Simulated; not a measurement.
Results of a calculation; reference values are marked as such.
All-electron atom: Sr31+ in [He] 2s2 2p3.

Level of theory: Dirac Kohn-Sham, PBE, spin-unpolarised, spherical densities, finite nucleus; open shells fill j = l - 1/2 first; Fermi nuclear charge, rms radius 4.224 fm (a radial shooting solver on a logarithmic mesh with Libxc functionals).

Energy parts (eV):
| part | energy |
|---|---|
| total | -60615.051 |
| kinetic | 63048.794 |
| electron-nucleus | -128050.508 |
| Hartree | 5645.635 |
| exchange-correlation | -1258.972 |

Orbitals (lengths in bohr, moments of r in powers of bohr):
[
 {"orbital": "1s1/2", "occ.": "2", "eigenvalue (eV)": "-18020.25", "<1/r>": "39.07"},
 {"orbital": "2s1/2", "occ.": "2", "eigenvalue (eV)": "-3953.727", "<1/r>": "9.245"},
 {"orbital": "2p1/2", "occ.": "2", "eigenvalue (eV)": "-3819.289", "<1/r>": "9.184"},
 {"orbital": "2p3/2", "occ.": "1", "eigenvalue (eV)": "-3741.819", "<1/r>": "8.835"}
]

The highest occupied level is 2p3/2 at -3741.8 eV. The electron density at the nucleus is 6.068e+04 e/bohr^3. Summed over all electrons, <r^2> = 0.1391 bohr^2, which gives a Langevin (diamagnetic) susceptibility term of -0.11 x 10^-6 cm^3/mol. For comparison, the ionisation energy in NIST's Atomic Spectra Database is 3830 eV (semi-empirical). In exact Kohn-Sham theory the highest level is minus the ionisation energy, but local and semilocal functionals leave it too shallow, through self-interaction and a potential that decays too fast; potentials with the right tail come closer. The density falls to 0.001 e/bohr^3 at r = 0.57 bohr.

Beside tabulated values, note that spin-unpolarised runs miss the spin-polarisation part of the exchange energy of open shells.

The run behind this took 0.04 s of wall time on one thread (processor not recorded).
